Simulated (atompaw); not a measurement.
**Building the PAW (atompaw) potential for aluminium (Al) (PBE, non-relativistic).**

atompaw 4.2.0.5 input, output lines left out:

```
Al 13
GGA-PBE loggrid 1500 logderivrange -4 5 226
3 3 0 0 0 0
3 0 1
3 1 0
0 0 0
c
c
v
c
v
1
1.85 1.60 1.25 1.70
y
2.55
n
y
1.45
n
custom rrkj gramschmidtortho sinc
2 1 troulliermartins
1.85
1.85
1.85
1.85
```

All-electron outer shells of the reference configuration (PBE, non-relativistic, ld1.x):

| shell | level (eV) | outermost node (bohr) | outermost maximum (bohr) |
| --- | --- | --- | --- |
| 3s | -23.71 | 0.79 | 1.91 |
| 3p | -17.21 | 0.80 | 2.19 |

Results:

| Property | Result |
| --- | --- |
| Cutoffs needed | 8 Ry and 10 Ry (the cutoffs (Ry, on a coarse ladder) from which the occupation-weighted sum of valence levels, in a spherical-Bessel basis at the reference potential, stays within 10 and 1 mRy of its value at 400 Ry) |
| Ghost test | no extra level below or beside the all-electron valence levels (s, p, d, f tested) (spherical-Bessel basis up to 400 Ry, 20 bohr box) |
| Lowest eigenvalue of the overlap operator | 0.47 (s channel) |
| Overlap eigenvalues printed by atompaw (projector basis) | 0.000242, 0.267, 3.68, 9.48 |
| Share of each valence orbital outside the PAW sphere | 3s 64 %, 3p 76 % |

Generation and tests took about 0.24 s on one core of a shared server CPU.
